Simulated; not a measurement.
Reaction (substitution at a C–O bond): `COC(=O)C(F)(F)F` + `B1CN1` → `CN1BC1` + `O=C(O)C(F)(F)F`

Calculated with an electronic-structure code (gas phase, PBE0-D4/def2-TZVP geometries, no zero-point term in ΔE). CCSD(T)/CBS adds triple-zeta CCSD(T) − MP2 to the extrapolated MP2 energy (def2 sets, frozen cores). This one scheme is used for every species. DFT in def2-TZVPP. HSE06 is defined as in plane-wave codes. One conformer a species, not always the lowest.

`COC(=O)C(F)(F)F`:

```xyz
11

C    -1.080    1.118   -1.061
O    -0.677    0.316    0.052
C     0.518   -0.233   -0.051
O     1.281   -0.129   -0.963
C     0.817   -1.067    1.215
F    -0.088   -2.036    1.358
F     2.014   -1.618    1.131
F     0.778   -0.296    2.302
H    -2.070    1.490   -0.812
H    -1.112    0.513   -1.968
H    -0.381    1.942   -1.203
```

`B1CN1`:

Z-matrix (Å, degrees):
```
C
N 1 1.467
B 1 1.562 2 52.5
H 1 1.090 2 116.6 3 110.6
H 1 1.090 2 116.6 3 -110.6
H 2 1.002 1 135.2 3 180.0
H 3 1.183 1 155.2 2 -180.0
```

`CN1BC1`:

Z-matrix (Å, degrees):
```
C
N 1 1.421
H 1 1.095 2 110.8
H 1 1.095 2 110.8 3 119.7
H 1 1.092 2 109.9 3 -120.2
B 2 1.340 1 158.4 3 119.9
C 2 1.465 1 134.1 3 -59.8
H 6 1.184 2 144.8 1 0.2
H 7 1.092 2 116.4 1 -69.0
H 7 1.092 2 116.4 1 68.8
```

`O=C(O)C(F)(F)F`:

Z-matrix (Å, degrees):
```
C
F 1 1.320
C 1 1.545 2 110.3
F 1 1.332 2 108.7 3 121.1
F 1 1.332 2 108.7 3 -121.1
O 3 1.328 1 109.9 2 179.7
O 3 1.191 1 123.5 2 -0.3
H 6 0.968 3 107.7 1 180.0
```

```csv
level,ΔE (kJ/mol),difference from CCSD(T)/CBS
B97M-V,-23.4,0.2
HSE06-D4,-28.4,-4.8
CAM-B3LYP-D4,-21.8,1.8
ωB97X-V,-21.5,2.1
ωB97M-V,-22.6,1.0
PBE,-28.5,-4.9
revPBE,-29.3,-5.7
PBE0,-28.0,-4.4
HSE06,-28.2,-4.6
BHLYP,-21.8,1.8
RPA@PBE/def2-TZVPP,-19.3,4.3
CCSD(T)/def2-SVP,-27.5,-3.9
CCSD(T)/def2-TZVPP,-23.3,0.3
HF/def2-QZVPP,-18.5,5.1
MP2/CBS(def2),-28.0,-4.4
CCSD/CBS(def2),-23.6,0.0
CCSD(T)/CBS,-23.6,0
```

Largest T1 diagnostic among the species: 0.014.

Leaving LDA and LC-ωPBE aside and taking each functional with its dispersion term where it has one, the values, not all of them listed here, spread over 8.4 kJ/mol, from revPBE-D4 to ωB97X-V. At CCSD(T), def2-SVP lies −3.9 kJ/mol from the extrapolated value and def2-TZVPP +0.3 kJ/mol.

CCSD(T)/CBS has its own doubt, a few kJ/mol and more with outer-core shells, so smaller differences from it don't rank the levels.

Wall-clock times of runs on species here (7 to 11 atoms): revPBE-D4/def2-TZVPP single point (4 runs), 0.86 to 2.1 s each on 2 to 4 threads, plus one NVIDIA H100 GPU for one of the runs; B3LYP-D4/def2-TZVPP single point (4 runs), 1.2 to 3.4 s each on 2 to 4 threads, plus one NVIDIA H100 GPU for one of the runs; wB97M-V/def2-TZVPP single point (4 runs), 3.2 to 11 s each on 2 to 4 threads, plus one NVIDIA H100 GPU for one of the runs; CCSD(T)/def2-QZVPP single point, 8.6 min on 2 threads. They ran on various AMD EPYC, Arm Neoverse and Intel Xeon processors. The hosts and some GPUs were shared, so the times are rough. The program was a development build.
